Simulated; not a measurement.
cis-Ni(CN)2(CO)2 (NiC₄N₂O₂), relaxed as a triplet with UKS PBE0-D4/def2-SVP, starting from the PBE0-D4/def2-SVP geometry of the neutral singlet. Force threshold 0.02 eV/Å.

The name describes the singlet; other states may take another shape. At PBE0-D4/def2-SVP a singlet of charge 0 lies 0.63 eV below the triplet, each at its own geometry.

Start:

Cartesian coordinates in Å:
```
Ni 0.095 -0.037 0.057
C -1.581 0.587 0.490
N -2.617 0.972 0.852
C -0.415 0.196 -1.695
N -0.654 0.313 -2.827
C 1.687 -0.624 -0.621
O 2.647 -0.976 -1.094
C 0.364 -0.181 1.859
O 0.474 -0.249 2.978
```

Question: Estimate the energy that the relaxation releases and the steps that it takes.

Answer: 48.9 kcal/mol, in 23 steps; 3 min on 4 threads of Arm Neoverse N1 on a shared host. No frequencies were taken in this run, so the end may be a saddle point.

Question: Does the start keep its bonding and symmetry?

Answer: By distances, no bond broke or formed. The bond that changes most is Ni1–C8, from 1.83 to 2.01 Å (atoms count from 1). Point group C2v at the start, C2v at the end, both within 0.05 Å.

Question: Predict the relaxed structure.

Answer: 
```xyz
9

Ni   -0.415    0.163   -0.251
C    -0.948    1.688    0.820
N    -1.235    2.595    1.490
C    -0.520   -1.112   -1.707
N    -0.548   -1.895   -2.567
C     1.528    0.646   -0.463
O     2.579    0.983   -0.666
C    -0.218   -1.160    1.254
O    -0.222   -1.908    2.090
```
Bond lengths: 4 × C–Ni 1.94 to 2.01 Å; 2 × C–N 1.16 Å; 2 × C–O 1.12 Å.
